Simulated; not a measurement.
Program: an electronic-structure code. Geometries: PBE0-D4/def2-TZVP. ΔE: electronic, gas phase. CCSD(T)/CBS is the MP2 limit (def2-TZVPP, def2-QZVPP) plus CCSD(T) − MP2 in def2-TZVPP, frozen cores. DFT in def2-TZVPP. Each species was taken in one conformer, which may not be the lowest.

Reaction (formal exchange of groups at the Si–O bond): `N[Si@H](Cl)[Si@@H](N)O` + `ClC1CCCCC1` → `N[Si@@H](Cl)[Si@@H](N)Cl` + `OC1CCCCC1`

CCSD(T)/CBS gives +15.4 kJ/mol.

(1) Another level gave +16.6 kJ/mol. Which?
A. r2SCAN-D4/def2-TZVPP
B. PBE0/def2-TZVPP
C. MP2/def2-TZVPP
D. CCSD(T)/def2-TZVPP

Largest T1 diagnostic among the species: 0.011.

Answers

(1) D. CCSD(T)/def2-TZVPP 16.6, MP2/def2-TZVPP 20.8, r2SCAN-D4 11.4, PBE0 6.6 kJ/mol.

The D4 term adds +3.3 kJ/mol with B3LYP and +1.7 kJ/mol with PBE0; it sums over pairs of atoms, weighted by their polarisabilities, and B3LYP, whose exchange is more repulsive, gets the larger term. In def2-TZVPP, CCSD(T) changes the Hartree–Fock value by +9.0 kJ/mol (the triples alone add +1.8 kJ/mol) and MP2 changes it by +13.3 kJ/mol.

B3LYP here is the variant with VWN-RPA as its local correlation; programs differ in this.

CCSD(T)/CBS has its own doubt, a few kJ/mol and more with outer-core shells, so smaller differences from it don't rank the levels.

Wall times of runs on species here (12 to 19 atoms): PBE0-D4/def2-TZVPP single point (4 runs), 5.5 to 14 s each; PBE0-D4/def2-TZVP relaxation (4 runs), 23 s to 2.8 min each. They ran on one NVIDIA H100 GPU, with 2 threads of AMD EPYC 7R13. The hosts and some GPUs were shared with other jobs. The program was a development build.
